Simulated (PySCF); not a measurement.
**C2H5AlO2**

C2H5AlO2 is a small molecule, neutral, singlet. The structure, one conformer, was relaxed in the gas phase by PBE0-D3(BJ)/def2-SVP. No frequency run checks that it is a minimum.

SMILES: C=[CH][Al]([OH])[OH]

```csv
atom,x (Å),y (Å),z (Å)
O1,-0.063,-2.437,-0.362
Al2,-0.355,-0.771,-0.182
O3,-1.878,-0.044,-0.393
C4,1.096,0.406,0.293
C5,0.896,1.726,0.436
H6,-0.672,-3.128,-0.620
H7,-2.716,-0.437,-0.630
H8,2.116,0.032,0.453
H9,-0.092,2.179,0.292
H10,1.704,2.420,0.703
```

Shieldings: GIAO PBE0/pcSseg-2. Shifts are against computed references at the same level: C TMS (σ 184.1 ppm), H TMS (σ 31.24 ppm). Core levels by delta-SCF with SCAN, pcX-2 on the ionised atom and pcseg-1 elsewhere, spin-free X2C (2p3/2 is the spin-free 2p value less a third of a first-order spin-orbit splitting); from the vacuum level, for chosen atoms.

Question: Give the shieldings and core levels atom by atom.

Answer: 
| atoms | bonded to | σ (ppm) | δ (ppm) | core level (eV) |
| --- | --- | --- | --- | --- |
| O1 | 1 Al + 1 H | 297.0 | - | 1s 537.92 |
| Al2 | 1 C + 2 O | 445.7 | - | 2p3/2 80.30 |
| O3 | 1 Al + 1 H | 302.9 | - | 1s 537.95 |
| C4 | 1 Al + 1 C + 1 H | 41.7 | 142.4 | 1s 289.79 |
| C5 | 1 C + 2 H | 23.9 | 160.3 | 1s 290.48 |
| H6 | 1 O | 30.07 | 1.18 | - |
| H7 | 1 O | 30.17 | 1.08 | - |
| H8 | 1 C | 25.02 | 6.23 | - |
| H9 | 1 C | 24.45 | 6.80 | - |
| H10 | 1 C | 24.29 | 6.95 | - |

Values are those of this one static structure; atoms that internal rotation interchanges would show their mean in an NMR spectrum.

The core-hole states of C4, C5 are spin-contaminated (⟨S²⟩ 0.80, 0.81 against 0.75 for a pure doublet), so those values and differences from them are less sure.

Question: By CAM-B3LYP/def2-SVPD (TDDFT singlets, Tamm-Dancoff triplets, ionisation by delta-SCF), where does absorption start, and what does vertical ionisation take?

Answer: The lowest singlet lies at 6.16 eV (f 0.004), the strongest of the first 6 at 6.78 eV (f 0.321), the lowest triplet at 4.08 eV; vertical ionisation takes 10.24 eV.
